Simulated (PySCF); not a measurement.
Md⁺ (mendelevium, charge +1) across methods

[Rn] 5f13 6d1, one real determinant (an excited configuration). Calculation: PySCF 2.14, in cc-pVDZ-X2C; the spin-free X2C one-electron Hamiltonian (Gaussian nucleus).

| method | E (hartree) | mean ε 5f α (eV) | mean ε 5f β (eV) | mean ε 6d α (eV) | Σ⟨r²⟩ (bohr²) | ⟨S²⟩ |
| --- | --- | --- | --- | --- | --- | --- |
| PBE | -35646.85 | -11.443 | -10.794 | -6.386 | 64.60 | 2.000 |
| UHF | -35635.00380 | -19.307 | -18.262 | -8.769 | 64.06 | 2.002 |
| r2SCAN | -35645.15 | -11.447 | -10.725 | -6.509 | 64.00 | 2.001 |
| LDA | -35626.14 | -11.656 | -10.997 | -6.430 | 64.38 | 2.000 |

Task: Estimate the same row for PBE0.

Result: E (hartree) = -35645.50; mean ε 5f α (eV) = -13.596; mean ε 5f β (eV) = -12.854; mean ε 6d α (eV) = -7.103; Σ⟨r²⟩ (bohr²) = 64.09; ⟨S²⟩ = 2.001.

⟨L²⟩ = 18.01 against 30 for a pure H term, so this real determinant mixes terms. Spin-orbit coupling, absent here, splits the open shell strongly.
